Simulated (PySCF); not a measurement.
CH2Cl (SMILES [CH2]Cl), doublet, at a GFN2-xTB geometry.

The PySCF input:
```python
from pyscf import gto, scf, dft

mol = gto.Mole()
mol.atom = '''
    C     0.00128034   -0.21316871   -1.07804677
    Cl   -0.00067229    0.11193254    0.56607046
    H     0.94272613   -0.30818573   -1.57707968
    H    -0.93897920   -0.31565514   -1.57783752
'''
mol.basis = '6-31g**'
mol.spin = 1
mol.verbose = 4
mol.build()

mf = dft.UKS(mol)
mf.xc = 'pbe'
mf = mf.density_fit(auxbasis='def2-universal-jkfit')
mf.kernel()
```

### Question
Predict the HOMO energy from DF-PBE/6-31G** in PySCF.

### Answer
-4.59 eV

### Question
Give the total energy at the level DF-PBE/6-31G**.

### Answer
-13583.2092 eV

### Question
Predict the <S^2> from DF-PBE/6-31G**.

### Answer
0.753

### Question
Predict the Mulliken (on the basis functions themselves) charges in atom order from DF-PBE/6-31G**.

### Answer
C1 -0.38, Cl2 0.04, H3 0.17, H4 0.17

### Question
Estimate the number of basis functions that DF-PBE/6-31G** returns for this input.

### Answer
42

These values belong to the state on which the SCF converged, which isn't shown to be the lowest.
